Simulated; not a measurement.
Input (r2SCAN/def2-TZVPD):

Input:
```yaml
crystal:
  periodic: [false, false, false]
  atoms:
    - {symbol: Nb, position_ang: [0.26755616, 0.12327837, 0.34899699]}
    - {symbol: O, position_ang: [1.52732369, -0.83754635, -0.31113136]}
    - {symbol: O, position_ang: [-0.47416462, -1.19608198, 1.29710490]}
    - {symbol: Cl, position_ang: [-1.14088677, 0.65968315, -1.30568617]}
basis:
  gaussian:
    orbitals: def2-TZVPD
hamiltonian:
  xc: {name: r2SCAN}
total_charge: 1
magnetization: {spin_polarized: true, initial_magnetization: 1}
output: {forces: true}
```

Output:

```
Functional definition: r2SCAN
integrals: 0.09 GiB planned
966 factors; their error is unknown
mean field: 0.79 GiB planned
mean field evaluation 1: about -18120.2610 eV, gradient 1.0e2 eV
mean field evaluation 2: about -17604.7209 eV, gradient 2.8e2 eV
mean field evaluation 4: about -18131.7712 eV, gradient 7.7e1 eV
mean field evaluation 8: about -18161.2456 eV, gradient 4.2e0 eV
mean field evaluation 16: about -18161.3179 eV, gradient 1.5e-2 eV
mean field evaluation 32: about -18156.1305 eV, gradient 2.6e1 eV
mean field -18161.31794479 eV, -667.4161242875 hartree, gradient 5.1e-5 eV, S^2 0.789135; 6 other end points of the search recorded, 0 dependent functions left out
the calculation of the forces begins
reference -18161.31796501 eV, -667.4161250306 hartree; 23, 22 occupied and 143, 144 virtual orbitals, 966 factors
Total energy: -18161.31796501 eV, -667.4161250306 hartree
Atom 0 at     0.267556     0.123278     0.348997 Å, force    -0.086660    -0.020143    -0.038813 eV/Å
Atom 1 at     1.527324    -0.837546    -0.311131 Å, force    -0.046902     0.007251     0.011315 eV/Å
Atom 2 at    -0.474165    -1.196082     1.297105 Å, force     0.043061     0.068724    -0.080226 eV/Å
Atom 3 at    -1.140887     0.659683    -1.305686 Å, force     0.090501    -0.055832     0.107724 eV/Å
Dipole moment:     0.256861     0.762727     0.546828 e Å
```

The spin state was set by rule; other spins were not relaxed.
